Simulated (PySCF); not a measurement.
C2Cl3, SMILES Cl[C]=C(Cl)Cl (connectivity only; charge and spin as stated), charge +1, multiplicity 1. Heavy atoms are numbered as in [Cl:1][C:2]=[C:3]([Cl:4])[Cl:5].

The structure is a stationary point at PBE0-D3(BJ)/def2-SVP. The spin state was assumed, not searched. The isomer is the one that the SMILES or the coordinates give; other isomers of the formula were not compared.

All values below come from PySCF with ωB97X/def2-TZVP.

ESP charges are fitted to the potential on shells at 1.4 to 2.0 van der Waals radii. Atomic charges (e), one atom of each kind:

```tsv
atom	IAO	meta-Löwdin	ESP fit	Löwdin	Mulliken
Cl1	0.52	0.49	0.51	…	0.40
C2	0.12	0.15	0.15	…	0.14
C3	-0.03	0.01	-0.28	…	0.13
Cl4	0.20	0.18	0.31	…	0.16
```

Complete the blanks. (The exact figures need the calculation; the answer reports its results.)


- Cl1, Löwdin: 0.91
- C2, Löwdin: -0.32
- C3, Löwdin: -0.83
- Cl4, Löwdin: 0.62

Computed Mayer and Wiberg (Löwdin basis) orders of the bonds:
```tsv
bond	Mayer	Wiberg
Cl1–C2	1.71	2.44
C2–C3	1.71	2.06
C3–Cl4	1.23	1.84
C3–Cl5	1.23	1.84
```
